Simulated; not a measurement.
Isolated molecules relaxed with PBE0-D4/def2-TZVP; ΔE leaves out vibrations. CBS: MP2 limit from def2 TZ/QZ plus the TZ coupled-cluster correction, frozen cores. def2 core potentials past Kr. For Sn outer-core shells are correlated without core-valence functions, which leaves a few kJ/mol of doubt a bond. One conformer a species, not always the lowest.

Reaction (cleavage of the Si–Si bond): `CO[Si](N)(F)[SiH3]` + `[OH][Sn]([F])([F])[F]` → `[F][Sn]([F])([F])[O][SiH3]` + `CO[SiH](N)F`

`CO[Si](N)(F)[SiH3]`:

Cartesian coordinates in Å:
```
C -1.242 -1.183 1.624
O -0.817 -0.833 0.321
Si 0.522 0.010 -0.055
N 0.632 1.422 0.895
F 1.853 -0.796 0.333
Si 0.436 0.266 -2.374
H -0.773 -2.119 1.937
H -0.993 -0.402 2.349
H -2.324 -1.320 1.606
H -0.069 2.144 0.856
H 1.530 1.784 1.170
H 0.289 -1.037 -3.074
H 1.677 0.932 -2.857
H -0.721 1.133 -2.731
```

`[OH][Sn]([F])([F])[F]`:

Cartesian coordinates in Å:
```
O -0.082 1.509 0.412
Sn 0.069 -0.374 0.075
F -0.731 -0.819 -1.578
F -0.760 -1.369 1.440
F 1.861 -0.950 0.018
H -0.358 2.003 -0.367
```

`[F][Sn]([F])([F])[O][SiH3]`:

```xyz
9

F    -1.650   -1.075    2.493
Sn   -0.217   -0.275    1.577
F     0.003    1.474    2.245
F     1.349   -1.241    1.983
O    -0.579   -0.275   -0.287
Si    0.126    0.239   -1.693
H     1.445   -0.420   -1.869
H     0.315    1.711   -1.657
H    -0.791   -0.138   -2.792
```

`CO[SiH](N)F`:

```xyz
11

C     1.618    0.785   -0.642
O     0.626    0.442    0.300
Si   -0.579   -0.618    0.040
N    -1.710   -0.371    1.265
F    -1.125   -0.343   -1.443
H     1.179    1.061   -1.605
H     2.318   -0.043   -0.797
H     2.175    1.639   -0.252
H    -0.160   -2.035    0.024
H    -2.398   -1.063    1.505
H    -1.943    0.546    1.606
```

```json
{"level": "CCSD/def2-TZVPP", "ΔE (kcal/mol)": "-26.8"}
{"level": "MP2/CBS(def2)", "ΔE (kcal/mol)": "-27.6"}
```

(1) What does CCSD(T)/CBS give? (An estimate is asked.)

Largest T1 diagnostic among the species: 0.015.

Results:

(1) Computed: -25.8 kcal/mol. The listed levels differ from it by -1.0, -1.8 kcal/mol.

The D4 term adds +0.9 kcal/mol with B3LYP and +0.5 kcal/mol with PBE0; it sums over pairs of atoms, weighted by their polarisabilities, and B3LYP, whose exchange is more repulsive, gets the larger term. From PBE to PBE0 (25 % exact exchange), in def2-TZVPP and without D4, ΔE moves by −3.0 kcal/mol.

B3LYP here is the variant with VWN-RPA as its local correlation; programs differ in this.

CCSD(T)/CBS has its own doubt, a few kJ/mol and more with outer-core shells, so smaller differences from it don't rank the levels.

Wall times of runs on species here (6 to 14 atoms): PBE0-D4/def2-TZVPP single point (4 runs), 1.5 to 3.3 s each on 2 to 8 threads, plus one NVIDIA H100 GPU for one of the runs; PBE0-D4/def2-TZVP relaxation (4 runs), 28 to 43 s each on 2 to 8 threads, plus one NVIDIA H100 GPU for one of the runs; CCSD(T)/def2-TZVPP single point (4 runs), 8 s to 4.9 min each on 2 to 8 threads, plus one NVIDIA H100 GPU for one of the runs; PBE0-D4/def2-TZVP vibrational analysis (3 runs), 60 s to 2.6 min each on 4 to 8 threads. They ran on AMD EPYC 7R13 or Arm Neoverse V1 (where recorded). Some hosts and some GPUs were shared, so the times are rough. The program was a development build.
